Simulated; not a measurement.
Cr V, configuration [Ar] 3d2 (the NIST ground configuration). Calculated with a radial shooting solver on a logarithmic mesh with Libxc functionals: non-relativistic Kohn-Sham, BLYP, spin-polarised, spherical densities, point nucleus; open shells are filled with parallel spins first.

Local quantities along the radius. ELF = 1/(1 + alpha^2) is the electron localisation function; alpha = (tau - tau_W)/tau_unif compares the Pauli kinetic energy density with that of the uniform gas (summed over spins); 4 pi r^2 rho is in e/bohr.

r (bohr),ELF,alpha,4 pi r^2 rho
0.003791,1.000,0.01553,1.404
0.004274,1.000,0.01602,1.744
0.004819,1.000,0.01660,2.160
0.005434,1.000,0.01727,2.666
0.006127,1.000,0.01807,3.279
0.006908,1.000,0.01901,4.014
0.007726,1.000,0.02005,4.829
0.008711,1.000,0.02137,5.856
0.009822,0.999,0.02298,7.058
0.01107,0.999,0.02494,8.450
0.01249,0.999,0.02735,10.04
0.01408,0.999,0.03036,11.83
0.01587,0.999,0.03415,13.80
0.01775,0.999,0.03864,15.79
0.02002,0.998,0.04483,18.02
0.02257,0.997,0.05300,20.30
0.02545,0.996,0.06400,22.52
0.02869,0.994,0.07911,24.58
0.03235,0.990,0.1003,26.33
0.03648,0.983,0.1307,27.66
0.0408,0.971,0.1718,28.40
0.046,0.947,0.2367,28.58
0.05186,0.899,0.3346,28.12
0.05848,0.811,0.4820,27.08
0.06593,0.673,0.6969,25.65
0.07434,0.507,0.9856,24.10
0.08382,0.368,1.312,22.78
0.09375,0.292,1.556,22.07
0.1057,0.275,1.626,22.13
0.1192,0.319,1.460,23.17
0.1344,0.424,1.166,25.08
0.1515,0.564,0.8795,27.46
0.1708,0.692,0.6671,29.73
0.1926,0.779,0.5324,31.18
0.2154,0.823,0.4632,31.24
0.2429,0.838,0.4404,29.62
0.2739,0.814,0.4775,26.32
0.3088,0.727,0.6135,21.90
0.3482,0.528,0.9453,17.22
0.3925,0.282,1.597,13.27
0.4426,0.154,2.345,10.76
0.495,0.151,2.371,9.945
0.5582,0.274,1.629,10.42
0.6293,0.521,0.9579,11.57
0.7096,0.723,0.6194,12.51
0.8,0.811,0.4831,12.59
0.902,0.834,0.4463,11.56
1.017,0.819,0.4695,9.628
1.138,0.773,0.5412,7.416
1.283,0.678,0.6893,5.082
1.446,0.522,0.9574,3.142
1.63,0.325,1.443,1.751
1.838,0.155,2.338,0.8788
2.073,0.058,4.024,0.3973
2.337,0.019,7.260,0.1616
2.614,0.006,13.07,0.06305
2.947,0.002,25.80,0.02039
3.323,0.000,54.69,0.005725
3.747,0.000,127.9,0.001367

On this mesh the ELF has minima near r = 0.11, 0.50 bohr, which separate the shells, and maxima near 0.24 (0.84), 0.90 (0.83).

The calculation behind this took 3.6 s (wall time) on one thread (processor not recorded).
